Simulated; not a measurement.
`BCC(C)N` + `C/C=C(\N)O` → `B/C(O)=C/C` + `CC(N)CN`  (formal exchange of groups at a B–C bond)

Computed with an electronic-structure code on PBE0-D4/def2-TZVP structures; ΔE is electronic, products minus reactants. CBS: MP2 limit from def2 TZ/QZ plus the TZ coupled-cluster correction, frozen cores. Double bonds are as drawn, so ΔE can hold a change between cis and trans. Functionals use def2-TZVPP. B3LYP here is the variant with VWN-RPA as its local correlation; programs differ in this. Each species was taken in one conformer, which may not be the lowest.

```
             level  ΔE (kJ/mol)  difference from CCSD(T)/CBS
            PBE-D4         -6.5                         -0.1
         r2SCAN-D4         -3.9                          2.5
           PBE0-D4         -2.2                          4.2
          B3LYP-D4         -7.4                         -1.0
           ωB97X-V         -1.3                          5.1
           ωB97M-V         -2.1                          4.3
               PBE         -5.7                          0.7
            r2SCAN         -3.7                          2.7
              PBE0         -1.6                          4.8
             B3LYP         -6.2                          0.2
     HF/def2-TZVPP         -0.6                          5.8
    MP2/def2-TZVPP         -5.0                          1.4
SCS-MP2/def2-TZVPP         -6.6                         -0.2
SCS-MP2/def2-QZVPP         -6.1                          0.3
      HF/CBS(def2)         -0.5                          5.9
    CCSD/CBS(def2)         -3.6                          2.8
       CCSD(T)/CBS         -6.4                            0
```

Largest T1 diagnostic among the species: 0.012.

In def2-TZVPP, CCSD(T) changes the Hartree–Fock value by −6.7 kJ/mol (the triples alone add −2.8 kJ/mol) and MP2 changes it by −4.4 kJ/mol. From PBE to PBE0 (25 % exact exchange), in def2-TZVPP and without D4, ΔE moves by +4.1 kJ/mol.

CCSD(T)/CBS has its own doubt, a few kJ/mol and more with outer-core shells, so smaller differences from it don't rank the levels.

Wall times of runs on species here (12 to 15 atoms): PBE0-D4/def2-TZVPP single point (4 runs), 1.8 to 3.8 s each; B3LYP-D4/def2-TZVPP single point (4 runs), 3 to 6.5 s each; B97M-V/def2-TZVPP single point, 4.4 s; wB97M-V/def2-TZVPP single point (4 runs), 6 to 15 s each; PBE0-D4/def2-TZVP relaxation (4 runs), 14 to 96 s each; CCSD(T)/def2-TZVPP single point (4 runs), 2.1 to 17 min each. They ran on 4 threads of various AMD EPYC, Arm Neoverse and Intel Xeon processors. The hosts were shared with other jobs. The program was a development build.
